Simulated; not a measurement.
AlH₇SiSn, SMILES `[SiH3][AlH][SnH3]`. Total charge 0; spin multiplicity 1. Sn takes the def2 core potential.

```xyz
10

Si    1.744   -0.533   -1.307
Al   -0.414   -0.951   -0.212
Sn   -1.492    0.920    1.344
H     1.647    0.681   -2.168
H     2.228   -1.657   -2.156
H     2.788   -0.254   -0.278
H    -1.197   -2.322   -0.406
H    -1.751    0.356    2.941
H    -0.531    2.330    1.477
H    -3.022    1.430    0.764
```

Task: List the harmonic frequencies (cm⁻¹, unscaled) at PBE0-D4/def2-TZVP. (Best estimate.)

Result: The calculation gave: 9, 26, 68, 251, 270, 324, 324, 404, 449, 476, 596, 682, 734, 737, 856, 932, 937, 1901, 1912, 1912, 1920, 2191, 2199, 2211.

Wall times of runs on this molecule (10 atoms): PBE0-D4/def2-TZVP relaxation, 25 s; PBE0-D4/def2-TZVP vibrational analysis, 2.8 min. They ran on 2 threads of Arm Neoverse V2. The hosts were shared, and the program was a development build.
